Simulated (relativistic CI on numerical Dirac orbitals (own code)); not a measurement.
## Electric-dipole transitions in Db78+

Calculated at this level of theory: Dirac-Coulomb-Breit CI, separate exchange-only KLI orbitals for each configuration, model QED, unscaled Slater integrals (own radial code, finite nucleus).

Configurations in the expansion (outside the closed core [Ne]): 3s2.3p6.3d9, 3s2.3p5.3d10, 3s.3p6.3d10, 3s2.3p6.3d8.4s, 3s2.3p6.3d8.4p, 3s2.3p6.3d8.4d, 3s2.3p4.3d10.4s, 3s2.3p5.3d9.4s, 3s2.3p6.3d8.4f, 3s2.3p4.3d10.4p, 3s2.3p6.3d7.4s2, 3s2.3p5.3d9.4p, 3s2.3p4.3d10.4d, 3s2.3p6.3d7.4s.4p, 3s.3p5.3d10.4s, 3s2.3p5.3d9.4d, 3s2.3p6.3d7.4s.4d, 3s2.3p6.3d8.5s, 3s2.3p6.3d7.4p2, 3s2.3p5.3d8.4s2, 3s.3p5.3d10.4p, 3s2.3p5.3d9.4f, 3s.3p6.3d9.4s, 3s2.3p6.3d8.5p, 3s2.3p6.3d7.4p.4d, 3s.3p5.3d10.4d, 3s2.3p6.3d8.5d, 3s2.3p5.3d8.4s.4p, 3s2.3p6.3d8.5f, 3s2.3p6.3d8.5g, 3s2.3p6.3d7.4d2, 3p6.3d10.4s, 3s.3p6.3d9.4p, 3s2.3p5.3d8.4s.4d, 3s2.3p5.3d8.4p2, 3s2.3p4.3d9.4s2. Levels of other configurations are missing.

```tsv
λ vac (nm)	Lower	Upper	A (s⁻¹)	log gf	S velocity/length
0.21215	3s2.3p6.3d9 2D_5/2 [1]	3s2.3p5.3d9.4d 2F°_7/2 [298]	2.88e+14	0.19	0.97
0.21222	3s2.3p6.3d9 2D_5/2 [1]	3s2.3p5.3d9.4d 2D°_5/2 [297]	3.22e+14	0.11	1.00
0.21254	3s2.3p6.3d9 2D_3/2 [2]	3s2.3p5.3d9.4d 2D°_3/2 [376]	5.29e+14	0.16	0.98
0.21261	3s2.3p6.3d9 2D_3/2 [2]	3s2.3p5.3d9.4d 2F°_5/2 [375]	4.58e+14	0.27	0.98
0.21279	3s2.3p6.3d9 2D_5/2 [1]	3s2.3p5.3d9.4d 2P°_3/2 [293]	3.15e+14	-0.07	0.97
0.21322	3s2.3p6.3d9 2D_5/2 [1]	3s2.3p5.3d9.4d 2F°_7/2 [286]	2.14e+14	0.07	0.98
0.21373	3s2.3p6.3d9 2D_5/2 [1]	3s2.3p5.3d9.4d 2P°_3/2 [275]	3.54e+14	-0.01	0.96
0.21384	3s2.3p6.3d9 2D_5/2 [1]	3s2.3p5.3d9.4d 2D°_5/2 [274]	3.11e+14	0.11	0.96
0.22477	3s2.3p6.3d9 2D_3/2 [2]	3s2.3p6.3d8.4f 2F°_5/2 [310]	8.69e+14	0.60	0.97
0.22526	3s2.3p6.3d9 2D_5/2 [1]	3s2.3p6.3d8.4f 2D°_5/2 [225]	1.68e+15	0.88	0.96
0.22535	3s2.3p6.3d9 2D_5/2 [1]	3s2.3p6.3d8.4f 2F°_7/2 [224]	1.75e+15	1.03	0.97
0.22555	3s2.3p6.3d9 2D_5/2 [1]	3s2.3p6.3d8.4f 2P°_3/2 [221]	1.42e+15	0.64	0.96
0.22569	3s2.3p6.3d9 2D_3/2 [2]	3s2.3p6.3d8.4f 2D°_3/2 [301]	1.35e+15	0.62	0.95
0.22572	3s2.3p6.3d9 2D_3/2 [2]	3s2.3p6.3d8.4f 2F°_5/2 [300]	8.83e+14	0.61	0.97
0.23823	3s2.3p6.3d9 2D_5/2 [1]	3s2.3p6.3d8.4f 2F°_7/2 [158]	6.96e+14	0.68	0.97
0.23823	3s2.3p6.3d9 2D_3/2 [2]	3s2.3p6.3d8.4f 2P°_1/2 [243]	1.96e+15	0.52	0.95
0.23828	3s2.3p6.3d9 2D_3/2 [2]	3s2.3p6.3d8.4f 2D°_3/2 [242]	1.69e+15	0.76	0.95
0.23843	3s2.3p6.3d9 2D_3/2 [2]	3s2.3p6.3d8.4f 2F°_5/2 [241]	1.53e+15	0.89	0.97
0.23879	3s2.3p5.3d10 2P°_3/2 [3]	3s2.3p5.3d9.4f 2D_5/2 [367]	1.32e+15	0.83	0.95
0.23890	3s2.3p6.3d9 2D_5/2 [1]	3s2.3p6.3d8.4f 2F°_7/2 [153]	8.17e+14	0.75	0.97
0.23892	3s2.3p6.3d9 2D_5/2 [1]	3s2.3p6.3d8.4f 2D°_5/2 [151]	1.30e+15	0.82	0.95
0.23907	3s2.3p5.3d10 2P°_3/2 [3]	3s2.3p5.3d9.4f 2P_3/2 [366]	1.33e+15	0.66	0.97
0.23970	3s2.3p5.3d10 2P°_3/2 [3]	3s2.3p5.3d9.4f 2P_1/2 [362]	1.30e+15	0.35	0.96
0.23981	3s2.3p6.3d9 2D_5/2 [1]	3s2.3p6.3d8.4f 2D°_3/2 [150]	3.30e+14	0.06	0.95
0.23993	3s2.3p6.3d9 2D_5/2 [1]	3s2.3p6.3d8.4f 2P°_3/2 [149]	5.02e+14	0.24	0.96
0.24075	3s2.3p5.3d10 2P°_3/2 [3]	3s2.3p5.3d9.4f 2D_5/2 [356]	2.19e+14	0.06	0.97
0.27248	3s2.3p6.3d9 2D_5/2 [1]	3s2.3p5.3d9.4s 2F°_7/2 [48]	1.15e+14	0.01	0.99
0.53259	3s2.3p5.3d10 2P°_3/2 [3]	3s.3p6.3d10 2S_1/2 [5]	1.22e+14	0.01	0.89
1.2422	3s2.3p6.3d8.4p 4D°_7/2 [11]	3s2.3p5.3d9.4p 4P_5/2 [69]	2.08e+13	0.46	0.93
1.2492	3s2.3p6.3d8.4p 2G°_9/2 [12]	3s2.3p5.3d9.4p 2F_7/2 [68]	1.27e+13	0.38	0.92
1.2524	3s2.3p6.3d8.4s 2F_7/2 [7]	3s2.3p5.3d9.4s 2D°_5/2 [52]	1.49e+13	0.32	0.92
1.2551	3s2.3p6.3d8.4s 4F_9/2 [6]	3s2.3p5.3d9.4s 4D°_7/2 [51]	1.14e+13	0.33	0.92
1.2984	3s2.3p6.3d8.4p 2G°_9/2 [12]	3s2.3p5.3d9.4p 2G_9/2 [63]	1.02e+13	0.41	0.99
1.3146	3s2.3p6.3d8.4p 2F°_5/2 [14]	3s2.3p6.3d8.4d 2G_7/2 [64]	1.15e+13	0.38	1.03
1.3207	3s2.3p6.3d8.4p 4G°_7/2 [24]	3s2.3p6.3d8.4d 4H_9/2 [109]	1.47e+13	0.58	1.05
1.3227	3s2.3p6.3d8.4p 2G°_9/2 [12]	3s2.3p6.3d8.4d 2H_11/2 [60]	1.47e+13	0.66	1.05
1.3257	3s2.3p6.3d8.4p 2H°_9/2 [28]	3s2.3p6.3d8.4d 2I_11/2 [114]	1.46e+13	0.66	1.06
1.4121	3s2.3p6.3d8.4s 2D_5/2 [8]	3s2.3p6.3d8.4p 2F°_7/2 [41]	1.10e+13	0.42	1.02
1.4138	3s2.3p6.3d8.4s 4F_9/2 [6]	3s2.3p6.3d8.4p 4F°_9/2 [38]	6.10e+12	0.26	0.98
1.4186	3s2.3p6.3d8.4s 4F_7/2 [16]	3s2.3p6.3d8.4p 4G°_9/2 [73]	1.27e+13	0.58	1.03
1.4196	3s2.3p6.3d8.4s 4F_9/2 [6]	3s2.3p6.3d8.4p 4G°_11/2 [35]	1.27e+13	0.66	1.04
1.4224	3s2.3p6.3d8.4s 2F_7/2 [7]	3s2.3p6.3d8.4p 4F°_9/2 [38]	4.81e+12	0.16	1.03
1.4225	3s2.3p6.3d8.4s 2F_7/2 [7]	3s2.3p6.3d8.4p 2F°_7/2 [37]	6.96e+12	0.23	0.99
1.4234	3s2.3p6.3d8.4s 2G_9/2 [20]	3s2.3p6.3d8.4p 2H°_11/2 [80]	1.26e+13	0.66	1.04
1.4242	3s2.3p6.3d8.4s 2F_7/2 [7]	3s2.3p6.3d8.4p 2D°_5/2 [36]	8.66e+12	0.20	0.97
```

Terms are leading LS components. Brackets give the number of a level in order of energy, since labels repeat. The list gives strong lines, with weight on those to low levels, among the lowest 400 of 5304 levels, so that lines to higher ones, which can be the strongest, are missing. Levels whose partners in the same complex of configurations lie outside the list can be far off, and so can their lines. Rates are taken at the computed energies, electric ones in the length gauge. A velocity-to-length ratio far from 1 marks an uncertain rate.

At this charge energies of transitions that change n are usually good to better than 1 %, and those within a shell (Δn = 0) to a few per cent.

**Question.** From the table, what is the radiative lifetime of 3s2.3p6.3d8.4p 4F°_9/2?

**Answer.** The listed rates from this level add up to about 1.09e+13 s⁻¹, 100 % of its decay; with all channels τ = 9.16e-14 s.

LS names give the leading component of a level, which can be under half, so a name can repeat, a term be missing and a line seem to break the LS rules.

Run time: the run behind this took 5.7 s (wall time) on one thread (processor not recorded).
